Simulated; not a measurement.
The numbers below are computed, except where a source is named.
All-electron atom: Cn in [Rn] 5f14 6d10 7s2 (a chosen configuration; the ground configuration is not known).

Level of theory: Dirac Kohn-Sham, PBE, spin-unpolarised, spherical densities, finite nucleus; Fermi nuclear charge, rms radius 6.07 fm (estimated from 0.836 A^(1/3) + 0.57 fm) (a radial shooting solver on a logarithmic mesh with Libxc functionals).

Energy parts (eV):
total: -1288622.37
kinetic: 1838852.94
electron-nucleus: -3568384.44
Hartree: 460046.11
exchange-correlation: -19136.98

Orbitals (lengths in bohr, moments of r in powers of bohr; r(90%) holds 90 % of the orbital's charge):
orbital,occ.,eigenvalue (eV),r(90%)
1s1/2,2,-191334.8,0.0187
2s1/2,2,-38862.67,0.0652
2p1/2,2,-37902.27,0.0548
2p3/2,4,-27061.68,0.0728
3s1/2,2,-10401.66,0.159
3p1/2,2,-9921.243,0.151
3p3/2,4,-7301.993,0.184
3d3/2,4,-6537.998,0.163
3d5/2,6,-6090.332,0.171
4s1/2,2,-2962.770,0.329
4p1/2,2,-2725.714,0.326
4p3/2,4,-1980.188,0.387
4d3/2,4,-1608.947,0.383
4d5/2,6,-1488.501,0.399
4f5/2,6,-1001.313,0.381
4f7/2,8,-965.9063,0.388
5s1/2,2,-762.5407,0.639
5p1/2,2,-656.3185,0.654
5p3/2,4,-443.3722,0.774
5d3/2,4,-288.0240,0.833
5d5/2,6,-257.8738,0.870
6s1/2,2,-134.4054,1.31
6p1/2,2,-96.2685,1.41
5f5/2,6,-75.1005,1.06
5f7/2,8,-68.7861,1.09
6p3/2,4,-52.4716,1.76
6d3/2,4,-10.1537,2.53
7s1/2,2,-9.3245,3.63
6d5/2,6,-6.9807,2.82
7p1/2,0,-2.7093,5.21

The highest occupied level is 6d5/2 at -6.981 eV. Summed over all electrons, <r^2> = 78.61 bohr^2, which gives a Langevin (diamagnetic) susceptibility term of -62.3 x 10^-6 cm^3/mol.

Run on one thread of a shared host, so times are rough (Arm Neoverse N1): 0.31 s of CPU time, 0.31 s wall, 15 iterations on 2440 mesh points.
